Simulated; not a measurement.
A structure relaxed at PBE0-D4/def2-SVP, charge 0, singlet:

```xyz
11

Ag   -1.9312   -0.7418    1.6722
Br   -3.6836   -1.4138    3.1933
C    -0.4250   -0.1639    0.3670
C     0.6818    0.5930   -1.4644
C     1.6133    0.2884   -0.5233
N    -0.5384    0.3079   -0.8922
N     0.9091   -0.1659    0.5700
H    -1.4353    0.4297   -1.3449
H     0.7899    0.9816   -2.4727
H     2.6969    0.3580   -0.5462
H     1.3227   -0.4731    1.4411
```

Q: Give its formula, name or SMILES and point group.

A: Ag(IH)Br (C₃H₄AgBrN₂). Point group C2v (tolerance 0.1 Å).

Q: Summarise the bond lengths by kind (pairs closer than 1.2 times the sum of covalent radii, bridged metal pairs left out).

A: 4 × C–N 1.35 to 1.38 Å; 1 × Ag–Br 2.42 Å; 1 × C–C 1.36 Å; 1 × Ag–C 2.08 Å; 2 × C–H 1.09 Å; 2 × H–N 1.01 Å. The metal has 2 neighbours: Br 2.42 Å, C 2.08 Å.

In the def2 sets Ag takes a core potential; there is no spin–orbit coupling.

The PBE0-D4/def2-SVP relaxation behind this (11 atoms in its input) took 23 s of wall time on 4 threads of Arm Neoverse V1. Command: `dft run in.yaml --threads 4 --pin off --events-out ev --progress --plain --max-ram 4787MiB`. The host was shared, and the program was a development build.
